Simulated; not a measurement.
System: CaCl$_{2}$, charge 1, doublet. CaCl2+ (parent SMILES [Cl][Ca][Cl], doublet).
B3LYP-D3(BJ)/def2-TZVP minimum from the program:
```
Ca
Cl 1 2.5499
Cl 1 2.5499 2 145.95
```
Charge +1, spin multiplicity 2.

Total energies in def2-TZVPP, 15 correlated electrons, 19 frozen orbitals. Open shells are spin-unrestricted; no spin-orbit coupling. Correlated methods leave the cores frozen (noble-gas shells, and filled d and f shells in the p block). No relativity. The spin of CaCl2+ (parent SMILES [Cl][Ca][Cl], doublet) was assumed, and the state is the lowest solution found for it.

```csv
method,program,energy (Eh),minus CCSDT(Q) (mEh)
HF,unnamed code,-1595.61713,418.00
MP2,unnamed code,-1595.97927,55.86
CCSD,unnamed code,-1596.01859,16.53
CCSD(T),unnamed code,-1596.03334,1.79
CCSDT(Q),unnamed code,-1596.03513,0.00
```

Rough core times of the program's runs on a shared machine: CCSD(T) 10 min, CCSDT(Q) 80 min.
